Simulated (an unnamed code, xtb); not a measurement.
One start, two levels: Ge3H7 (intended: SMILES [GeH3][GeH][GeH3]), all coordinates scaled by 0.88.

```xyz
10

Ge    -0.3463     1.3643    -1.0732
Ge    -0.2072    -0.7799    -0.8459
Ge     0.1149    -1.2625     1.2389
H      0.7960     2.0135    -1.2972
H     -0.8648     1.9939    -0.0215
H     -1.1273     1.7615    -2.0703
H      1.1056    -0.9401    -1.2864
H      1.3132    -1.7351     1.5641
H     -0.7183    -2.1819     1.7248
H     -0.0658    -0.2338     2.0667
```
Charge 0, spin multiplicity 2.

With GFN2-xTB in xtb 6.7.1 the first stationary point (minimum) lies 73.7 kcal/mol below the start; the intended bonds are there; point group Cs.

Question: What does PBE0/def2-TZVP, unrestricted as run in the unnamed code give from the same start?

Answer: The same connectivity: the first stationary point (minimum) lies 109.6 kcal/mol below the start; the intended bonds are there; point group Cs.
Bonds (Å): Ge1–Ge2 2.424, Ge1–H4 1.541, Ge1–H5 1.537, Ge1–H6 1.537, Ge2–Ge3 2.424, Ge2–H7 1.547, Ge3–H8 1.541, Ge3–H9 1.537, Ge3–H10 1.537; angles (°): Ge2–Ge1–H4 111.7, Ge2–Ge1–H5 109.2, Ge2–Ge1–H6 109.8, H4–Ge1–H5 108.6, H4–Ge1–H6 108.6, H5–Ge1–H6 108.9, Ge1–Ge2–Ge3 116.3, Ge1–Ge2–H7 111.2, Ge3–Ge2–H7 111.2, Ge2–Ge3–H8 111.7, Ge2–Ge3–H9 109.8, Ge2–Ge3–H10 109.2, H8–Ge3–H9 108.6, H8–Ge3–H10 108.6 (the first ones only). GFN2-xTB: This xTB method has no spin polarisation; the multiplicity only sets the occupations.
PBE0: <S²> = 0.75. Bonds are judged by distance (1.2 times the sum of covalent radii, 1.32 for bridging hydrogen, 1.5 where pieces are held stiffly; atoms across a flat four-ring of two O, N, S or halogen bridges, and doubly bridged s-block atoms, are not joined).
